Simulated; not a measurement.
Reactions of C3H6F2 (`CC(F)CF`).

Program: an electronic-structure code. Geometries: PBE0-D4/def2-TZVP. ΔE: electronic, gas phase. CCSD(T)/CBS adds triple-zeta CCSD(T) − MP2 to the extrapolated MP2 energy (def2 sets, frozen cores). This one scheme is used for every species, atoms too. DFT in def2-TZVPP. No spin–orbit coupling; open shells (•) take unrestricted orbitals. Spin–orbit coupling would lower the free atoms: a little for F. Elements past krypton have def2 core potentials. For Ga, Te outer-core shells are correlated without core-valence functions, so the limit isn't a true one: a few kJ/mol of doubt a bond, and 10 to 20 or more in all where bonds break to atoms. Scalar relativity is left out up to krypton. One conformer a species, not always the lowest.

```tsv
reaction	B2PLYP (kcal/mol)	HF/CBS(def2) (kcal/mol)	CCSD/CBS(def2) (kcal/mol)	MP2/CBS(def2) (kcal/mol)
`CC(F)CF` + `OC(F)F` → `FCC(F)OC(F)F` + CH₄	5.1	3.9	6.0	6.8
`CC(F)CF` + `O=CO` → `O=COCF` + `CCF`	7.7	6.2	8.9	9.5
`CC(F)CF` + H• → `C[C](F)CF`• + H₂	-6.8	-2.9	-4.9	0.3
`CC(F)CF` + `C[NH][GaH2]` → `C[N](C)[GaH2]` + `FCCF`	10.2	11.3	10.9	10.5
`CC(F)CF` + `[SiH3][SiH2][SiH3]` → `FC[SiH]([SiH3])[SiH3]` + `CCF`	1.4	3.2	1.8	1.3
`CC(F)CF` + F• → `C[C](F)CF`• + H–F	-36.7	-15.9	-35.5	-41.1
`CC(F)CF` + HCl → `CC(Cl)CF` + H–F	-3.2	0.3	-5.0	-8.7
`CC(F)CF` + `[OH]`• → `C[C](F)CF`• + H₂O	-21.2	-6.6	-19.8	-24.5
`CC(F)CF` + H₂Te → `CC(F)[TeH]` + `CF`	6.5	10.1	6.6	4.2
`CC(F)CF` + `[F][Al]([SH])[Cl]` → `C[S][Al]([F])[Cl]` + `FCCF`	8.5	8.9	9.3	8.8
```

(1) Give the CCSD(T)/CBS values in the same order. (An estimate is asked.)

Largest T1 diagnostic: 0.016, for `O=CO`.

## Answers

(1) The program gave: 5.8, 8.8, -4.4, 10.6, 1.6, -36.8, -5.9, -20.9, 5.7, 9.1 kcal/mol.

Wall times of runs on species here (2 to 14 atoms): PBE0-D4/def2-TZVPP single point (24 runs), 0.05 to 15 s each on 2 to 4 threads, plus one NVIDIA H100 GPU for 2 of the runs; PBE0-D4/def2-TZVP vibrational analysis (21 runs), 0.15 s to 3.9 min each on 2 to 4 threads. They ran on various AMD EPYC, Arm Neoverse and Intel Xeon processors (where recorded). Some hosts and some GPUs were shared, so the times are rough. The program was a development build.
